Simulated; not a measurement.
Basis sets compared for Cu(THT)H (C4H9CuS). Total charge 0; singlet. Geometry PBE-D4/def2-SVP. The program on 4 threads of Arm Neoverse V1 on a shared host; times are rough, and most runs start from earlier orbitals.

Cartesian coordinates in Å:
```
C 0.1633 -1.0225 -1.0400
C -0.6083 -1.2634 0.2638
C -0.6281 0.0565 1.0444
C 0.8133 0.5573 1.0634
Cu 0.4675 2.0482 -1.6606
S 1.4401 0.2969 -0.6668
H 0.6929 -1.9213 -1.4094
H -0.4817 -0.6285 -1.8484
H -1.6298 -1.6379 0.0476
H -0.0940 -2.0423 0.8658
H -1.2661 0.8018 0.5220
H -1.0230 -0.0715 2.0736
H 0.9179 1.6329 1.3005
H 1.4535 -0.0310 1.7523
H -0.2174 3.2248 -2.3083
```

Binding counts from free atoms (C triplet, Cu doublet, S triplet, H doublet) in the same basis, without a counterpoise term.

```tsv
level	functions	energy (Eh)	HOMO (eV)	LUMO (eV)	binding per atom (eV)	wall time
PBE-D4/def2-SVP	150	-2195.4527	-4.37	-1.01	3.96	2.5 s
PBE0-D4/def2-SVP	150	-2195.5161	-5.50	-0.04	3.89	3.5 s
```

Estimate the rows for PBE-D4/def2-TZVP (with forces), PBE0-D4/def2-TZVP.


| level | functions | energy (Eh) | HOMO (eV) | LUMO (eV) | binding per atom (eV) | wall time |
| --- | --- | --- | --- | --- | --- | --- |
| PBE-D4/def2-TZVP (with forces) | 260 | -2196.0207 | -4.72 | -1.38 | 3.91 | 5.5 s |
| PBE0-D4/def2-TZVP | 260 | -2196.0683 | -5.81 | -0.43 | 3.85 | 9 s |
